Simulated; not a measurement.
# Molecular dynamics of C₂H₇BO₂S

Input file:

```yaml
crystal:
  periodic: [false, false, false]
  atoms:
    - { symbol: B, position_ang: [0.565172, -2.262924, 0.485392] }
    - { symbol: S, position_ang: [-0.683297, -1.401091, -0.332852] }
    - { symbol: C, position_ang: [0.20377, 0.176234, -0.825545] }
    - { symbol: O, position_ang: [0.463685, 0.226466, -2.230328] }
    - { symbol: O, position_ang: [-0.593831, 1.337652, -0.512526] }
    - { symbol: C, position_ang: [-0.641906, 1.530162, 0.922915] }
    - { symbol: H, position_ang: [1.623043, -1.808432, 0.635012] }
    - { symbol: H, position_ang: [0.321483, -3.318432, 0.900558] }
    - { symbol: H, position_ang: [1.186681, 0.187417, -0.309809] }
    - { symbol: H, position_ang: [-0.428665, 0.512266, -2.605658] }
    - { symbol: H, position_ang: [-1.251818, 2.423277, 1.104274] }
    - { symbol: H, position_ang: [0.361476, 1.689854, 1.348024] }
    - { symbol: H, position_ang: [-1.10529, 0.67265, 1.435442] }
basis:
  gaussian: { orbitals: STO-3G }
hamiltonian:
  xc: { name: BHLYP }
  dispersion: d4
md:
  timestep: 0.5
  n_steps: 250
  ensemble: nve_milne
  temperature: 100.0
  initial_velocities: maxwell_boltzmann
  seed: 61228
scf:
  lower_state_search: "off"
```

Launched with:

```bash
$ dft run input.yaml --threads 1 --pin off --max-ram 2048MiB --backend cpu --events-out ev --progress --plain --runs-dir out
```

It starts from a relaxed structure.

Output, in part (one step line in 3, the closing report, with atoms numbered from 0):

```
md step     0: t =     0.00 fs  T =   100.0 K  F+E_penalty+E_count = -17580.34605376 eV  E_kin = 0.142186 eV  conserved = -17580.20386776 eV  (13 SCF iters)
md step     3: t =     1.50 fs  T =    78.6 K  F+E_penalty+E_count = -17580.31570303 eV  E_kin = 0.111805 eV  conserved = -17580.20389780 eV  (13 SCF iters)
md step     6: t =     3.00 fs  T =    59.0 K  F+E_penalty+E_count = -17580.28773056 eV  E_kin = 0.083852 eV  conserved = -17580.20387869 eV  (13 SCF iters)
md step     9: t =     4.50 fs  T =    66.1 K  F+E_penalty+E_count = -17580.29790452 eV  E_kin = 0.094048 eV  conserved = -17580.20385636 eV  (13 SCF iters)
md step    12: t =     6.00 fs  T =    59.1 K  F+E_penalty+E_count = -17580.28785340 eV  E_kin = 0.083997 eV  conserved = -17580.20385678 eV  (13 SCF iters)
md step    15: t =     7.50 fs  T =    40.8 K  F+E_penalty+E_count = -17580.26188138 eV  E_kin = 0.058003 eV  conserved = -17580.20387797 eV  (13 SCF iters)
md step    18: t =     9.00 fs  T =    51.2 K  F+E_penalty+E_count = -17580.27669689 eV  E_kin = 0.072800 eV  conserved = -17580.20389683 eV  (13 SCF iters)
md step    21: t =    10.50 fs  T =    64.8 K  F+E_penalty+E_count = -17580.29602170 eV  E_kin = 0.092122 eV  conserved = -17580.20390007 eV  (13 SCF iters)
md step    24: t =    12.00 fs  T =    49.2 K  F+E_penalty+E_count = -17580.27390994 eV  E_kin = 0.070019 eV  conserved = -17580.20389123 eV  (13 SCF iters)
md step    27: t =    13.50 fs  T =    39.0 K  F+E_penalty+E_count = -17580.25926048 eV  E_kin = 0.055388 eV  conserved = -17580.20387294 eV  (13 SCF iters)
md step    30: t =    15.00 fs  T =    46.2 K  F+E_penalty+E_count = -17580.26953063 eV  E_kin = 0.065672 eV  conserved = -17580.20385849 eV  (13 SCF iters)
md step    33: t =    16.50 fs  T =    45.9 K  F+E_penalty+E_count = -17580.26915922 eV  E_kin = 0.065297 eV  conserved = -17580.20386241 eV  (13 SCF iters)
md step    36: t =    18.00 fs  T =    36.8 K  F+E_penalty+E_count = -17580.25614928 eV  E_kin = 0.052269 eV  conserved = -17580.20388010 eV  (13 SCF iters)
md step    39: t =    19.50 fs  T =    40.7 K  F+E_penalty+E_count = -17580.26172851 eV  E_kin = 0.057833 eV  conserved = -17580.20389514 eV  (13 SCF iters)
md step    42: t =    21.00 fs  T =    46.8 K  F+E_penalty+E_count = -17580.27049470 eV  E_kin = 0.066598 eV  conserved = -17580.20389647 eV  (13 SCF iters)
md step    45: t =    22.50 fs  T =    38.5 K  F+E_penalty+E_count = -17580.25859642 eV  E_kin = 0.054709 eV  conserved = -17580.20388737 eV  (13 SCF iters)
md step    48: t =    24.00 fs  T =    33.3 K  F+E_penalty+E_count = -17580.25121949 eV  E_kin = 0.047348 eV  conserved = -17580.20387199 eV  (13 SCF iters)
md step    51: t =    25.50 fs  T =    37.3 K  F+E_penalty+E_count = -17580.25683819 eV  E_kin = 0.052975 eV  conserved = -17580.20386343 eV  (13 SCF iters)
md step    54: t =    27.00 fs  T =    45.5 K  F+E_penalty+E_count = -17580.26855154 eV  E_kin = 0.064684 eV  conserved = -17580.20386720 eV  (13 SCF iters)
md step    57: t =    28.50 fs  T =    49.6 K  F+E_penalty+E_count = -17580.27441835 eV  E_kin = 0.070540 eV  conserved = -17580.20387884 eV  (14 SCF iters)
md step    60: t =    30.00 fs  T =    47.2 K  F+E_penalty+E_count = -17580.27096069 eV  E_kin = 0.067071 eV  conserved = -17580.20389019 eV  (14 SCF iters)
md step    63: t =    31.50 fs  T =    47.7 K  F+E_penalty+E_count = -17580.27165200 eV  E_kin = 0.067759 eV  conserved = -17580.20389265 eV  (14 SCF iters)
md step    66: t =    33.00 fs  T =    50.9 K  F+E_penalty+E_count = -17580.27621557 eV  E_kin = 0.072332 eV  conserved = -17580.20388313 eV  (13 SCF iters)
md step    69: t =    34.50 fs  T =    46.0 K  F+E_penalty+E_count = -17580.26927628 eV  E_kin = 0.065403 eV  conserved = -17580.20387330 eV  (14 SCF iters)
md step    72: t =    36.00 fs  T =    43.2 K  F+E_penalty+E_count = -17580.26535497 eV  E_kin = 0.061483 eV  conserved = -17580.20387204 eV  (14 SCF iters)
md step    75: t =    37.50 fs  T =    59.3 K  F+E_penalty+E_count = -17580.28818957 eV  E_kin = 0.084316 eV  conserved = -17580.20387391 eV  (12 SCF iters)
md step    78: t =    39.00 fs  T =    68.9 K  F+E_penalty+E_count = -17580.30180606 eV  E_kin = 0.097927 eV  conserved = -17580.20387933 eV  (13 SCF iters)
md step    81: t =    40.50 fs  T =    55.6 K  F+E_penalty+E_count = -17580.28293296 eV  E_kin = 0.079044 eV  conserved = -17580.20388848 eV  (13 SCF iters)
md step    84: t =    42.00 fs  T =    51.0 K  F+E_penalty+E_count = -17580.27638689 eV  E_kin = 0.072498 eV  conserved = -17580.20388914 eV  (13 SCF iters)
md step    87: t =    43.50 fs  T =    56.8 K  F+E_penalty+E_count = -17580.28465609 eV  E_kin = 0.080775 eV  conserved = -17580.20388073 eV  (13 SCF iters)
md step    90: t =    45.00 fs  T =    45.0 K  F+E_penalty+E_count = -17580.26791637 eV  E_kin = 0.064039 eV  conserved = -17580.20387705 eV  (13 SCF iters)
md step    93: t =    46.50 fs  T =    34.9 K  F+E_penalty+E_count = -17580.25352822 eV  E_kin = 0.049651 eV  conserved = -17580.20387742 eV  (13 SCF iters)
md step    96: t =    48.00 fs  T =    51.6 K  F+E_penalty+E_count = -17580.27721380 eV  E_kin = 0.073338 eV  conserved = -17580.20387593 eV  (13 SCF iters)
md step    99: t =    49.50 fs  T =    62.6 K  F+E_penalty+E_count = -17580.29284764 eV  E_kin = 0.088972 eV  conserved = -17580.20387543 eV  (13 SCF iters)
md step   102: t =    51.00 fs  T =    46.5 K  F+E_penalty+E_count = -17580.26996800 eV  E_kin = 0.066086 eV  conserved = -17580.20388182 eV  (13 SCF iters)
md step   105: t =    52.50 fs  T =    45.1 K  F+E_penalty+E_count = -17580.26800689 eV  E_kin = 0.064123 eV  conserved = -17580.20388427 eV  (12 SCF iters)
md step   108: t =    54.00 fs  T =    59.6 K  F+E_penalty+E_count = -17580.28868024 eV  E_kin = 0.084801 eV  conserved = -17580.20387895 eV  (13 SCF iters)
md step   111: t =    55.50 fs  T =    50.7 K  F+E_penalty+E_count = -17580.27591918 eV  E_kin = 0.072041 eV  conserved = -17580.20387824 eV  (13 SCF iters)
md step   114: t =    57.00 fs  T =    40.7 K  F+E_penalty+E_count = -17580.26171497 eV  E_kin = 0.057835 eV  conserved = -17580.20387962 eV  (12 SCF iters)
md step   117: t =    58.50 fs  T =    57.8 K  F+E_penalty+E_count = -17580.28604729 eV  E_kin = 0.082172 eV  conserved = -17580.20387530 eV  (13 SCF iters)
md step   120: t =    60.00 fs  T =    66.4 K  F+E_penalty+E_count = -17580.29825777 eV  E_kin = 0.094384 eV  conserved = -17580.20387398 eV  (13 SCF iters)
md step   123: t =    61.50 fs  T =    49.7 K  F+E_penalty+E_count = -17580.27454378 eV  E_kin = 0.070662 eV  conserved = -17580.20388157 eV  (12 SCF iters)
md step   126: t =    63.00 fs  T =    49.5 K  F+E_penalty+E_count = -17580.27432887 eV  E_kin = 0.070444 eV  conserved = -17580.20388453 eV  (14 SCF iters)
md step   129: t =    64.50 fs  T =    63.3 K  F+E_penalty+E_count = -17580.29382320 eV  E_kin = 0.089943 eV  conserved = -17580.20388016 eV  (14 SCF iters)
md step   132: t =    66.00 fs  T =    57.6 K  F+E_penalty+E_count = -17580.28583504 eV  E_kin = 0.081957 eV  conserved = -17580.20387780 eV  (13 SCF iters)
md step   135: t =    67.50 fs  T =    50.1 K  F+E_penalty+E_count = -17580.27512451 eV  E_kin = 0.071249 eV  conserved = -17580.20387541 eV  (13 SCF iters)
md step   138: t =    69.00 fs  T =    58.1 K  F+E_penalty+E_count = -17580.28644681 eV  E_kin = 0.082575 eV  conserved = -17580.20387231 eV  (13 SCF iters)
md step   141: t =    70.50 fs  T =    58.5 K  F+E_penalty+E_count = -17580.28698772 eV  E_kin = 0.083113 eV  conserved = -17580.20387514 eV  (13 SCF iters)
md step   144: t =    72.00 fs  T =    43.1 K  F+E_penalty+E_count = -17580.26516052 eV  E_kin = 0.061278 eV  conserved = -17580.20388253 eV  (13 SCF iters)
md step   147: t =    73.50 fs  T =    37.3 K  F+E_penalty+E_count = -17580.25696294 eV  E_kin = 0.053077 eV  conserved = -17580.20388555 eV  (13 SCF iters)
md step   150: t =    75.00 fs  T =    47.3 K  F+E_penalty+E_count = -17580.27115826 eV  E_kin = 0.067277 eV  conserved = -17580.20388079 eV  (13 SCF iters)
md step   153: t =    76.50 fs  T =    53.6 K  F+E_penalty+E_count = -17580.28001745 eV  E_kin = 0.076143 eV  conserved = -17580.20387437 eV  (13 SCF iters)
md step   156: t =    78.00 fs  T =    54.9 K  F+E_penalty+E_count = -17580.28195703 eV  E_kin = 0.078086 eV  conserved = -17580.20387091 eV  (13 SCF iters)
md step   159: t =    79.50 fs  T =    60.1 K  F+E_penalty+E_count = -17580.28937644 eV  E_kin = 0.085505 eV  conserved = -17580.20387151 eV  (13 SCF iters)
md step   162: t =    81.00 fs  T =    63.2 K  F+E_penalty+E_count = -17580.29372643 eV  E_kin = 0.089848 eV  conserved = -17580.20387804 eV  (13 SCF iters)
md step   165: t =    82.50 fs  T =    58.4 K  F+E_penalty+E_count = -17580.28693484 eV  E_kin = 0.083050 eV  conserved = -17580.20388503 eV  (13 SCF iters)
md step   168: t =    84.00 fs  T =    48.0 K  F+E_penalty+E_count = -17580.27211830 eV  E_kin = 0.068232 eV  conserved = -17580.20388634 eV  (14 SCF iters)
md step   171: t =    85.50 fs  T =    47.5 K  F+E_penalty+E_count = -17580.27137949 eV  E_kin = 0.067499 eV  conserved = -17580.20388064 eV  (13 SCF iters)
md step   174: t =    87.00 fs  T =    57.1 K  F+E_penalty+E_count = -17580.28503963 eV  E_kin = 0.081170 eV  conserved = -17580.20386928 eV  (13 SCF iters)
md step   177: t =    88.50 fs  T =    57.6 K  F+E_penalty+E_count = -17580.28572646 eV  E_kin = 0.081862 eV  conserved = -17580.20386462 eV  (13 SCF iters)
md step   180: t =    90.00 fs  T =    50.0 K  F+E_penalty+E_count = -17580.27495925 eV  E_kin = 0.071089 eV  conserved = -17580.20387040 eV  (13 SCF iters)
md step   183: t =    91.50 fs  T =    54.5 K  F+E_penalty+E_count = -17580.28131830 eV  E_kin = 0.077437 eV  conserved = -17580.20388117 eV  (13 SCF iters)
md step   186: t =    93.00 fs  T =    61.0 K  F+E_penalty+E_count = -17580.29068801 eV  E_kin = 0.086800 eV  conserved = -17580.20388819 eV  (13 SCF iters)
md step   189: t =    94.50 fs  T =    46.3 K  F+E_penalty+E_count = -17580.26971412 eV  E_kin = 0.065824 eV  conserved = -17580.20388996 eV  (13 SCF iters)
md step   192: t =    96.00 fs  T =    40.6 K  F+E_penalty+E_count = -17580.26156735 eV  E_kin = 0.057685 eV  conserved = -17580.20388235 eV  (13 SCF iters)
md step   195: t =    97.50 fs  T =    55.5 K  F+E_penalty+E_count = -17580.28277712 eV  E_kin = 0.078911 eV  conserved = -17580.20386640 eV  (13 SCF iters)
md step   198: t =    99.00 fs  T =    52.5 K  F+E_penalty+E_count = -17580.27851074 eV  E_kin = 0.074648 eV  conserved = -17580.20386234 eV  (13 SCF iters)
md step   201: t =   100.50 fs  T =    35.9 K  F+E_penalty+E_count = -17580.25494481 eV  E_kin = 0.051071 eV  conserved = -17580.20387334 eV  (13 SCF iters)
md step   204: t =   102.00 fs  T =    42.5 K  F+E_penalty+E_count = -17580.26432343 eV  E_kin = 0.060436 eV  conserved = -17580.20388731 eV  (13 SCF iters)
md step   207: t =   103.50 fs  T =    54.3 K  F+E_penalty+E_count = -17580.28107739 eV  E_kin = 0.077184 eV  conserved = -17580.20389373 eV  (13 SCF iters)
md step   210: t =   105.00 fs  T =    39.2 K  F+E_penalty+E_count = -17580.25962802 eV  E_kin = 0.055734 eV  conserved = -17580.20389435 eV  (13 SCF iters)
md step   213: t =   106.50 fs  T =    32.4 K  F+E_penalty+E_count = -17580.24995409 eV  E_kin = 0.046071 eV  conserved = -17580.20388264 eV  (13 SCF iters)
md step   216: t =   108.00 fs  T =    49.7 K  F+E_penalty+E_count = -17580.27446741 eV  E_kin = 0.070604 eV  conserved = -17580.20386371 eV  (13 SCF iters)
md step   219: t =   109.50 fs  T =    44.7 K  F+E_penalty+E_count = -17580.26747691 eV  E_kin = 0.063616 eV  conserved = -17580.20386101 eV  (13 SCF iters)
md step   222: t =   111.00 fs  T =    23.6 K  F+E_penalty+E_count = -17580.23736589 eV  E_kin = 0.033489 eV  conserved = -17580.20387719 eV  (13 SCF iters)
md step   225: t =   112.50 fs  T =    30.6 K  F+E_penalty+E_count = -17580.24743827 eV  E_kin = 0.043546 eV  conserved = -17580.20389187 eV  (13 SCF iters)
md step   228: t =   114.00 fs  T =    45.7 K  F+E_penalty+E_count = -17580.26891788 eV  E_kin = 0.065022 eV  conserved = -17580.20389634 eV  (13 SCF iters)
md step   231: t =   115.50 fs  T =    37.0 K  F+E_penalty+E_count = -17580.25644367 eV  E_kin = 0.052549 eV  conserved = -17580.20389451 eV  (13 SCF iters)
md step   234: t =   117.00 fs  T =    37.6 K  F+E_penalty+E_count = -17580.25732787 eV  E_kin = 0.053445 eV  conserved = -17580.20388267 eV  (13 SCF iters)
md step   237: t =   118.50 fs  T =    60.2 K  F+E_penalty+E_count = -17580.28941498 eV  E_kin = 0.085550 eV  conserved = -17580.20386518 eV  (13 SCF iters)
md step   240: t =   120.00 fs  T =    60.4 K  F+E_penalty+E_count = -17580.28970912 eV  E_kin = 0.085844 eV  conserved = -17580.20386559 eV  (13 SCF iters)
md step   243: t =   121.50 fs  T =    46.5 K  F+E_penalty+E_count = -17580.27004216 eV  E_kin = 0.066161 eV  conserved = -17580.20388112 eV  (13 SCF iters)
md step   246: t =   123.00 fs  T =    52.0 K  F+E_penalty+E_count = -17580.27785722 eV  E_kin = 0.073965 eV  conserved = -17580.20389208 eV  (13 SCF iters)
md step   249: t =   124.50 fs  T =    60.5 K  F+E_penalty+E_count = -17580.28990638 eV  E_kin = 0.086010 eV  conserved = -17580.20389659 eV  (13 SCF iters)
md step   250: t =   125.00 fs  T =    59.5 K  F+E_penalty+E_count = -17580.28852283 eV  E_kin = 0.084652 eV  conserved = -17580.20387038 eV  (13 SCF iters)
Total energy: -17580.28866290 eV, -646.0636920141 hartree
Atom 0 at     0.491260    -2.180020     0.634827 Å, force     0.176802    -0.011670     0.078245 eV/Å
Atom 1 at    -0.654510    -1.428265    -0.398231 Å, force     0.037322     0.306413    -0.072570 eV/Å
Atom 2 at     0.224787     0.181087    -0.850116 Å, force    -0.248953    -0.663043    -0.068403 eV/Å
Atom 3 at     0.391800     0.232496    -2.277626 Å, force    -0.218259     0.517089     0.229850 eV/Å
Atom 4 at    -0.561512     1.324400    -0.482329 Å, force    -0.354299     0.153698     0.114246 eV/Å
Atom 5 at    -0.615669     1.498456     0.958903 Å, force     0.506968     0.108674     0.595657 eV/Å
Atom 6 at     1.493165    -1.661693     0.920652 Å, force    -0.065395    -0.058251    -0.029435 eV/Å
Atom 7 at     0.236383    -3.231016     1.049278 Å, force     0.016327    -0.047205     0.079150 eV/Å
Atom 8 at     1.224326     0.166181    -0.370024 Å, force     0.076661     0.023125     0.053737 eV/Å
Atom 9 at    -0.407720     0.799311    -2.543635 Å, force     0.216129    -0.204704    -0.007574 eV/Å
Atom 10 at    -1.323138     2.318203     1.180209 Å, force     0.301009    -0.140112    -0.282437 eV/Å
Atom 11 at     0.391811     1.766401     1.356845 Å, force    -0.537763    -0.055506    -0.150093 eV/Å
Atom 12 at    -0.965937     0.611007     1.526756 Å, force     0.093451     0.071491    -0.540372 eV/Å
Dipole moment:    -0.133625     0.330035     0.182139 e Å
```

The run went to its last step. The conserved energy stayed within 0.0073 meV per atom of its start (net change -0.00015 meV per atom), so the integration is sound. The temperature averaged 0.49 of the 100 K drawn at the start: a run that starts near a minimum puts about half its kinetic energy into the potential. A run of 0.12 ps of so small a system gives no equilibrium averages. Limits of this set-up: minimal basis.

The same pairs are bonded in the first frame and the last. Pairs count as bonded within 1.25 times the sum of covalent radii (0.12 Å more for H–H).

Last frame:

```xyz
13
Properties=species:S:1:pos:R:3
B 0.491 -2.180 0.635
S -0.654 -1.428 -0.398
C 0.225 0.181 -0.850
O 0.392 0.233 -2.278
O -0.561 1.324 -0.482
C -0.616 1.498 0.959
H 1.493 -1.662 0.921
H 0.236 -3.231 1.049
H 1.224 0.166 -0.370
H -0.408 0.799 -2.544
H -1.323 2.318 1.180
H 0.392 1.766 1.357
H -0.966 0.611 1.527
```

Run time: 8.9 min on 1 thread of Arm Neoverse V1, with other jobs on the host, peak memory 0.096 GiB.
